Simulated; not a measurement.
A geometry optimisation of C2F2HfN2O2 with PBE0-D4/def2-SVP

The starting geometry of this gas-phase triplet was optimised with GFN2-xTB.

```csv
atom,x (Å),y (Å),z (Å)
C,1.6398,-0.8205,0.3751
C,-1.1988,-0.9266,1.5676
F,-1.2383,0.5581,-2.7628
F,-0.8742,2.7728,-0.9178
Hf,-0.7043,0.9626,-1.0660
N,0.9148,-0.0838,-0.2358
N,-1.1983,-0.2378,0.5839
O,2.3787,-1.5085,0.9362
O,-1.2530,-1.5871,2.5137
```

Problem. Predict what it relaxes into with PBE0-D4/def2-SVP.

Solution. It keeps its bonds.

The energy falls by 0.45 eV over 9 steps:

| step | E − E(last) (eV) |
| --- | --- |
| 1 | 0.449 |
| 2 | 0.017 |
| 3 | 0.004 |
| 4 | 0.001 |
| 5 | 0.001 |
| 6 | 0.000 |
| 7 | 0.000 |
| 8 | 0.000 |
| 9 | 0.000 |

Final geometry (Å):

```json
{"atom": "C", "x (Å)": "1.7101", "y (Å)": "-0.7942", "z (Å)": "0.3739"}
{"atom": "C", "x (Å)": "-1.2659", "y (Å)": "-0.9596", "z (Å)": "1.5762"}
{"atom": "F", "x (Å)": "-1.3704", "y (Å)": "0.3954", "z (Å)": "-2.8057"}
{"atom": "F", "x (Å)": "-0.7249", "y (Å)": "2.8993", "z (Å)": "-0.8393"}
{"atom": "Hf", "x (Å)": "-0.7269", "y (Å)": "1.0086", "z (Å)": "-1.1144"}
{"atom": "N", "x (Å)": "0.9178", "y (Å)": "-0.1066", "z (Å)": "-0.2415"}
{"atom": "N", "x (Å)": "-1.1909", "y (Å)": "-0.2218", "z (Å)": "0.6123"}
{"atom": "O", "x (Å)": "2.5140", "y (Å)": "-1.4364", "z (Å)": "0.9270"}
{"atom": "O", "x (Å)": "-1.3965", "y (Å)": "-1.6553", "z (Å)": "2.5055"}
```

No frequencies were run, so the end isn't proven a minimum. Open shells are spin-unrestricted. The triplet needn't be the ground state. Atoms past krypton carry core potentials, without spin–orbit terms. Run with an electronic-structure code, 110 s on 2 threads of Arm Neoverse V1 (shared host).
